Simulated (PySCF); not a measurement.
CLi₆, SMILES [Li]<-[C]([Li])([Li])([Li])(->[Li])[Li]. Atoms are numbered in the order given.

```xyz
7

C      0.0000     0.0000     0.0000
Li     0.0000     1.9838     0.0000
Li     0.0000    -1.9838     0.0000
Li    -1.9838     0.0000     0.0000
Li     1.9838     0.0000     0.0000
Li     0.0000     0.0000     1.9838
Li     0.0000     0.0000    -1.9838
```

Geometry: B3LYP-D3(BJ)/def2-TZVP.

Two levels are set side by side: PBE/pcSseg-2 (PySCF) and B3LYP/pcSseg-2 (PySCF). GIAO shifts against TMS (¹³C) at the same level; non-relativistic, no solvent, atoms listed together averaged. Differences are taken from unrounded values.

```json
[
 {"quantity": "δ(¹³C) of C1 (ppm)", "B3LYP": "65.7"}
]
```

Question: What does PBE give, and how far is it from B3LYP? (The exact figures need the calculation; the answer reports its results.)

Answer: 
```tsv
quantity	PBE	PBE minus B3LYP
δ(¹³C) of C1 (ppm)	49.7	-16.0
```

Rough cost on one machine, each run with all the roots and properties that it gave: B3LYP against PBE within a factor of 2.
